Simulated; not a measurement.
Values are calculated unless marked as measured or tabulated.
Ionisation of Md, [Rn] 5f13 7s2, to Md+, [Rn] 5f13 7s1, under several functionals. Scalar-relativistic Kohn-Sham, spin-unpolarised, spherical densities, finite nucleus; a radial shooting solver on a logarithmic mesh with Libxc functionals.

| functional | E(Md) (hartree) | Exc (hartree) | IE (eV) | -e(HOMO) (eV) | <r> HOMO (bohr) | IE error (eV) |
|---|---|---|---|---|---|---|
| AM05 | -35592.3852 | -545.1026 | 6.755 | 4.039 | 3.801 | +0.175 |
| SOGGA | -35599.4194 | -551.9955 | 6.684 | 3.998 | 3.807 | +0.104 |
| LDA (Slater exchange, Perdew-Wang correlation) | -35591.4199 | -544.1035 | 7.064 | 4.288 | 3.760 | +0.484 |
| MS2 meta-GGA | -35607.9243 | -558.5954 | 6.778 | 4.131 | 3.819 | +0.198 |
| revPBE | -35609.0725 | -561.5829 | 6.678 | 3.999 | 3.835 | +0.098 |

NIST Atomic Spectra Database: 6.6 eV (semi-empirical). Closest: revPBE. The Delta-SCF values span 0.39 eV, the total energies 17.65 hartree. The highest occupied level is 7s. Spin polarisation and multiplet splitting are left out, so open shells lie too high by an amount that depends on their filling. Spin-orbit splitting is averaged out at the scalar-relativistic level.

Beside tabulated values, note that spin-unpolarised runs miss the spin-polarisation part of the exchange energy of open shells, and scalar-relativistic runs lack spin-orbit coupling.

Time and hardware: 10 timed runs behind this took 0.22 to 0.32 s of wall time each (median 0.28 s), on one thread (processor not recorded).
